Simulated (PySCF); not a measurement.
**Electrostatic potential from atomic charges**

Species: `FC(F)(F)P(CP)C1CC1`. Coordinates (PBE0-D3(BJ)/def2-SVP, Å) and charges (e) from the PBE0/pcSseg-1 density (PySCF):

| atom | x | y | z | Mulliken | IAO | Hirshfeld | ESP-fitted |
| --- | --- | --- | --- | --- | --- | --- | --- |
| F1 | 1.351 | 2.933 | -0.769 | -0.2699 | -0.2822 | -0.0969 | -0.1965 |
| C2 | 0.283 | 2.229 | -0.374 | +0.6466 | +0.6248 | +0.2057 | +0.5953 |
| F3 | -0.783 | 2.696 | -1.030 | -0.2632 | -0.2773 | -0.0932 | -0.1759 |
| F4 | 0.095 | 2.501 | 0.926 | -0.2734 | -0.2860 | -0.0904 | -0.2292 |
| P5 | 0.541 | 0.393 | -0.737 | +0.3854 | +0.4914 | +0.1370 | -0.2902 |
| C6 | 1.931 | 0.123 | 0.451 | -0.6794 | -0.6308 | -0.1646 | +0.0151 |
| P7 | 2.421 | -1.656 | 0.715 | +0.1050 | +0.2041 | +0.0804 | -0.3553 |
| C8 | -0.891 | -0.221 | 0.208 | -0.4979 | -0.3430 | -0.0992 | -0.0605 |
| C9 | -1.508 | -1.539 | -0.190 | -0.1962 | -0.2765 | -0.0857 | -0.2710 |
| C10 | -2.222 | -0.269 | -0.500 | -0.1823 | -0.2726 | -0.0847 | -0.3403 |
| H11 | 2.816 | 0.650 | 0.059 | +0.1933 | +0.1713 | +0.0439 | +0.1328 |
| H12 | 1.709 | 0.562 | 1.438 | +0.1870 | +0.1592 | +0.0376 | +0.0854 |
| H13 | 1.126 | -2.154 | 1.053 | +0.0507 | -0.0200 | -0.0133 | +0.1386 |
| H14 | 2.310 | -2.077 | -0.648 | +0.0480 | -0.0204 | -0.0156 | +0.1542 |
| H15 | -0.913 | 0.036 | 1.274 | +0.1656 | +0.1479 | +0.0404 | +0.1656 |
| H16 | -1.888 | -2.172 | 0.615 | +0.1437 | +0.1525 | +0.0524 | +0.1342 |
| H17 | -1.049 | -2.088 | -1.017 | +0.1420 | +0.1493 | +0.0450 | +0.1499 |
| H18 | -3.104 | -0.002 | 0.087 | +0.1463 | +0.1557 | +0.0548 | +0.1578 |
| H19 | -2.258 | 0.064 | -1.542 | +0.1487 | +0.1526 | +0.0467 | +0.1902 |

Points outside the species (Å): A (-1.8, 2.9, -4.3); B (-5.1, -5.4, -1.7); C (4.6, -2.5, 2.8); D (1.5, -3.6, 3.2).

Problem. Find the potential V = 14.3996 V·Å × Σ q/r of each set of charges at these points.

Solution. In volts:

| point | nearest atom | distance (Å) | Mulliken | IAO | Hirshfeld | ESP-fitted |
| --- | --- | --- | --- | --- | --- | --- |
| A | F3 | 3.43 | -0.093 | -0.081 | -0.043 | -0.138 |
| B | H16 | 5.11 | +0.158 | +0.102 | +0.041 | +0.083 |
| C | P7 | 3.13 | +0.136 | +0.250 | +0.106 | -0.244 |
| D | H13 | 2.62 | +0.227 | +0.208 | +0.084 | +0.054 |

Problem. How far are the other sets from the ESP-fitted one at these points?

Solution. Root-mean-square difference: Hirshfeld 0.183 V, Mulliken 0.213 V, IAO 0.261 V. The ESP scheme fits charges at the nuclei, held to the total charge, to the electrostatic potential on points at 1.4 to 2.0 times the van der Waals radii.

Problem. What energy would a point charge of +2 e have at C in the field of the ESP charges, leaving out polarisation?

Solution. -0.488 eV = -47.1 kJ/mol, an attraction.

The structure is a single PBE0-D3(BJ)/def2-SVP conformer in the gas phase; no vibrational or solvent corrections.

The run behind these numbers computed NMR shieldings as well. The run took 36 s wall on Intel Xeon 6975P-C, one thread (shared host), and the process peaked at 1.1 GiB of memory.

Conformer computed: `[F:1][C:2]([F:3])([F:4])[P:5]([CH2:6][PH2:7])[CH:8]1[CH2:9][CH2:10]1`: F1–C2–P5–C6 66°, C2–P5–C6–P7 170°, C2–P5–C8–C9 154°, H–P7–C6–P5 -53°, H–P7–C6–P5 41°.
